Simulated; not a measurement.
Reactions of `[NH2][GeH2][SiH](N)O`.

Computed with an electronic-structure code on PBE0-D4/def2-TZVP structures; ΔE is electronic, products minus reactants. CCSD(T)/CBS is the MP2 limit (def2-TZVPP, def2-QZVPP) plus CCSD(T) − MP2 in def2-TZVPP, frozen cores. This one scheme is used for every species. Functionals use def2-TZVPP. B3LYP here is the variant with VWN-RPA as its local correlation; programs differ in this. For Ge outer-core shells are correlated without core-valence functions, which leaves a few kJ/mol of doubt a bond. Scalar relativity is left out up to krypton. One conformer a species, not always the lowest.

```json
{"reaction": "`[NH2][GeH2][SiH](N)O` → `[NH2][GeH2][OH]` + `N[SiH]`", "CCSD(T)/CBS(def2) (eV)": "2.45"}
{"reaction": "`[NH2][GeH2][SiH](N)O` → `[GeH2]` + `N[SiH](N)O`", "CCSD(T)/CBS(def2) (eV)": "?"}
{"reaction": "`[NH2][GeH2][SiH](N)O` + CH₄ → `C[SiH](N)[GeH2][NH2]` + H₂O", "CCSD(T)/CBS(def2) (eV)": "1.08"}
{"reaction": "`[NH2][GeH2][SiH](N)O` + NH₃ → `N[SiH](N)O` + `[NH2][GeH3]`", "CCSD(T)/CBS(def2) (eV)": "-0.67"}
```

Fill in the missing values. (Best estimate.)

The calculation gave: `[NH2][GeH2][SiH](N)O` → `[GeH2]` + `N[SiH](N)O`: +1.03 eV.

Largest T1 diagnostic: 0.015, for `N[SiH]`.

Wall times of runs on species here: PBE0-D4/def2-TZVP vibrational analysis (8 runs), 0.8 s to 2.7 min each. They ran on 2 threads of AMD EPYC 7R13 or Arm Neoverse V1 (where recorded). Some shared hosts; development build.
